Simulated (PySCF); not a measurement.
# Correlation energy of Ra⁷⁷⁺ (radium, charge +77)

[Ne] 3s1, 2S determinant. Calculation: PySCF 2.14, in an even-tempered Gaussian basis (16 s from 27 bohr⁻², ratio 2.5; 10 p from 35 bohr⁻², ratio 2.5; 4 d from 120 bohr⁻², ratio 2.7; 4 f from 190 bohr⁻², ratio 2.7); no relativity, point nucleus. Frozen: 1s2; 9 electrons correlated; the 17 highest virtual orbitals of each spin left out.

| level | correlation energy (mhartree) |
| --- | --- |
| CCSD | -321.77 |
| (T) | -0.03 |
| CCSD(T) | -321.80 |

Diagnostics: T1 = 2.5e-05, D1 = 0.0001, largest double amplitude 0.001.

Is a single reference adequate?

Yes, within this model without spin-orbit coupling: T1 lies below 0.03 and no double amplitude reaches 0.07.

At this charge a non-relativistic calculation is a model, useful for the Z dependence of the correlation energy.
